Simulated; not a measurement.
Isolated molecules relaxed with PBE0-D4/def2-TZVP; ΔE leaves out vibrations. CBS: MP2 limit from def2 TZ/QZ plus the TZ coupled-cluster correction, frozen cores. Functionals use def2-TZVPP. B3LYP here is the variant with VWN-RPA as its local correlation; programs differ in this. For Ge outer-core shells are correlated without core-valence functions, which leaves a few kJ/mol of doubt a bond. Scalar relativity is left out up to krypton. One conformer a species, not always the lowest.

`CO[SiH2][GeH3]` + `C[O][GeH2][SH]` → `C[O][GeH]([CH3])[SH]` + `O[SiH2][GeH3]`  (formal exchange of groups at a C–O bond)

`CO[SiH2][GeH3]`:

Cartesian coordinates in Å:
```
C -0.976 1.543 0.814
O 0.373 1.152 0.903
Si 0.866 -0.406 0.703
Ge 0.389 -1.239 -1.484
H -1.038 2.609 1.036
H -1.379 1.374 -0.192
H -1.601 1.001 1.533
H 2.328 -0.406 0.948
H 0.195 -1.296 1.697
H -1.124 -1.250 -1.773
H 0.896 -2.687 -1.611
H 1.071 -0.394 -2.574
```

`C[O][GeH2][SH]`:

Z-matrix (Å, degrees):
```
C
O 1 1.409
H 1 1.098 2 111.9
H 1 1.092 2 107.9 3 -118.9
H 1 1.096 2 111.9 3 121.9
Ge 2 1.773 1 118.8 3 -61.9
S 6 2.220 2 111.0 1 -59.5
H 6 1.538 2 110.1 1 56.2
H 6 1.530 2 104.0 1 179.9
H 7 1.343 6 94.0 2 -68.8
```

`C[O][GeH]([CH3])[SH]`:

```xyz
13

C     0.424    1.257   -1.420
O    -0.785    0.879   -0.807
Ge   -0.746   -0.173    0.627
C     0.142   -1.856    0.239
S     0.441    0.796    2.244
H     0.193    1.982   -2.203
H     0.934    0.404   -1.887
H     1.116    1.726   -0.709
H    -2.225   -0.283    1.015
H     1.196   -1.685    0.017
H    -0.330   -2.331   -0.622
H     0.069   -2.522    1.099
H    -0.429    1.806    2.409
```

`O[SiH2][GeH3]`:

Cartesian coordinates in Å:
```
O 0.488 -0.489 -1.825
Si 0.863 -0.270 -0.230
Ge -1.125 0.460 0.844
H 1.187 -0.785 -2.410
H 1.354 -1.536 0.388
H 1.946 0.742 -0.064
H -0.848 0.685 2.341
H -2.241 -0.589 0.714
H -1.624 1.783 0.243
```

**Question.** Is it downhill or uphill in electronic energy at CCSD(T)/CBS, and by how much? (Estimate.)

**Answer.** Computed: Downhill: ΔE = -97.3 kJ/mol.

**Question.** What do these levels give: PBE-D4, r2SCAN-D4, B3LYP-D4, ωB97X-V, B2PLYP, r2SCAN, B3LYP, CCSD/def2-TZVPP, CCSD(T)/def2-TZVPP, SCS-MP2/def2-QZVPP, HF/CBS(def2), CCSD/CBS(def2)? (An estimate is asked.)

**Answer.** The program gave: PBE-D4 -88.9, r2SCAN-D4 -91.9, B3LYP-D4 -86.1, ωB97X-V -88.3, B2PLYP -90.6, r2SCAN -91.6, B3LYP -84.5, CCSD/def2-TZVPP -94.4, CCSD(T)/def2-TZVPP -95.4, SCS-MP2/def2-QZVPP -96.3, HF/CBS(def2) -79.1, CCSD/CBS(def2) -96.4 kJ/mol.

Largest T1 diagnostic among the species: 0.012.

In def2-TZVPP, CCSD(T) changes the Hartree–Fock value by −15.0 kJ/mol (the triples alone add −0.9 kJ/mol) and MP2 changes it by −23.1 kJ/mol.

Wall times of runs on species here (9 to 13 atoms): PBE-D4/def2-TZVPP single point (4 runs), 2.8 to 4.6 s each on 2 to 4 threads, plus one NVIDIA H100 GPU for one of the runs; r2SCAN-D4/def2-TZVPP single point (4 runs), 3.2 to 9.1 s each on 2 to 4 threads, plus one NVIDIA H100 GPU for one of the runs; B3LYP-D4/def2-TZVPP single point (4 runs), 5.5 to 11 s each on 2 to 4 threads, plus one NVIDIA H100 GPU for one of the runs; MP2/def2-QZVPP single point (4 runs), 3.1 to 38 s each on 2 to 4 threads, plus one NVIDIA H100 GPU for 2 of the runs; PBE0-D4/def2-TZVP relaxation (4 runs), 16 to 44 s each on 2 to 4 threads, plus one NVIDIA H100 GPU for 2 of the runs; PBE0-D4/def2-TZVP vibrational analysis (2 runs), 2.8 to 3.3 min each on 2 to 4 threads. They ran on AMD EPYC 7R13 or Arm Neoverse V1 (where recorded). Some hosts and some GPUs were shared, and the program was a development build.
